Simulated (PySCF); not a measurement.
Geometries of 3 isomers of C2H8B2, from PBE0-D3(BJ)/def2-SVP geometry optimisation, gas phase in PySCF 2.14.0. One conformer each, no zero-point energy, no frequencies.

Question: Which is lowest in electronic energy at this level?
A.
```xyz
12
angstrom
B     -0.771    1.556    0.393
B     -0.059    0.103   -0.002
C     -0.919   -1.185   -0.312
C      1.517   -0.029    0.008
H     -1.018    2.389   -0.455
H     -1.056    1.870    1.531
H     -0.403   -1.918   -0.952
H     -1.077   -1.678    0.668
H     -1.923   -0.991   -0.717
H      2.089    0.907    0.093
H      1.774   -0.651    0.887
H      1.878   -0.593   -0.868
```
B.
```xyz
12
angstrom
B      1.949    0.014    0.435
C      0.872   -1.010   -0.016
B     -0.284   -0.145   -0.641
C     -1.509    0.377    0.174
H      1.910    0.506    1.541
H      2.818    0.378   -0.325
H      1.278   -1.669   -0.799
H      0.477   -1.562    0.852
H     -0.211    0.150   -1.817
H     -2.431   -0.035   -0.274
H     -1.605    1.470    0.047
H     -1.502    0.138    1.248
```
C.
```xyz
12
angstrom
B      1.791   -0.095    0.756
B      0.844   -0.277   -0.587
C     -0.699   -0.033   -0.738
C     -1.489    0.428    0.480
H      2.004   -1.008    1.525
H      2.360    0.947    1.009
H      1.428   -0.651   -1.593
H     -1.119   -0.969   -1.158
H     -0.810    0.679   -1.581
H     -1.418   -0.301    1.303
H     -1.108    1.388    0.864
H     -2.559    0.566    0.259
```

Answer: B. That is `BCBC` (C2H8B2), 7.4 kcal/mol below the next.

```
SMILES       atoms numbered as above      E (Eh)  relative (kcal/mol)  relative (kJ/mol)  dipole (D)
  BCBC   [BH2:1][CH2:2][BH:3][CH3:4]  -130.43372                  0.0                0.0        0.94
BB(C)C  [BH2:1][B:2]([CH3:3])[CH3:4]  -130.42190                  7.4               31.0        0.80
  BBCC   [BH2:1][BH:2][CH2:3][CH3:4]  -130.40247                 19.6               82.0        0.78
```

Timing: 3 timed runs behind this (PBE0-D3(BJ)/def2-SVP geometry optimisation; inputs of 12 atoms) took 8.5 to 16 s of wall time each, on one thread of Arm Neoverse V1 (where recorded). Some hosts were shared with other jobs.
